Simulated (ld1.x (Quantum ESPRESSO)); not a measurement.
**aluminium: TM pseudisation with BP86, scalar-relativistic reference atom.**

aluminium, norm-conserving Troullier–Martins (Kleinman–Bylander form), made with ld1.x (Quantum ESPRESSO) 7.5 (BP86, scalar-relativistic). Core [Ne], reference 3s2 3p0.5 (charge +0.5). Waves: 3p (bound): rc 1.80 bohr; 3s (bound): rc 1.70 bohr. Local part: the s channel. Core correction: Bessel-smoothed model core inside 1.35 bohr.

All-electron outer shells of the reference configuration (BP86, scalar-relativistic, ld1.x):

```csv
shell,level (eV),outermost node (bohr),outermost maximum (bohr)
3s,-11.21,0.80,2.03
3p,-5.80,0.81,2.52
```

Q: Estimate the cutoffs (Ry, on a coarse ladder) from which the occupation-weighted sum of valence levels, in a spherical-Bessel basis at the reference potential, stays within 10 and 1 mRy of its value at 400 Ry.

A: 10 Ry and 30 Ry.

Q: What does a ghost test show?

A: No extra level below or beside the all-electron valence levels (p, s, d, f tested).

Q: Tests: 3s2 3p1; 3s2 3p0; 3s1 3p0; 3s0 3p3; 3s2 3p1.3; 3s1 3p1; 3s1 3p2. Which has the largest error in its energy relative to the reference configuration, and how large is it?

A: 3s0 3p3, with -5.1 meV (all-electron minus pseudo) on +8.34 eV.

The run behind this took 2.2 s of wall time on one thread (processor not recorded).
